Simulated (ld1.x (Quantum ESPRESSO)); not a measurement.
# aluminium: RRKJ pseudisation with PBE, scalar-relativistic reference atom.

- Element: aluminium (Al)
- Generator: ld1.x (Quantum ESPRESSO) 7.5
- Type: norm-conserving RRKJ (Kleinman–Bylander form)
- Functional: PBE
- Relativity: scalar-relativistic
- Frozen core: [Ne]
- Valence charge: 3
- Reference configuration: 3s2 3p0.5 (charge +0.5)
- Partial waves: 3s (bound): rc 1.50 bohr; 3p (bound): rc 1.65 bohr
- Local potential: all-electron potential smoothed inside 1.50 bohr (lloc = -1)
- Core correction: Bessel-smoothed model core inside 1.30 bohr
- rho0: 0.001

All-electron outer shells of the reference configuration (PBE, scalar-relativistic, ld1.x):

```
shell  level (eV)  outermost node (bohr)  outermost maximum (bohr)
   3s      -11.09                   0.80                      2.06
   3p       -5.70                   0.81                      2.52
```

**Question.** Does this generation succeed?

**Answer.** No. ld1.x (Quantum ESPRESSO) 7.5 stopped with "compute_chi: n is too large": the Bessel-function wave could not be built (negative determinant in compute_phi), and the routine for χ then failed on it.

Time and hardware: the calculation behind this lasted 0.08 s of wall time on one thread (processor not recorded).
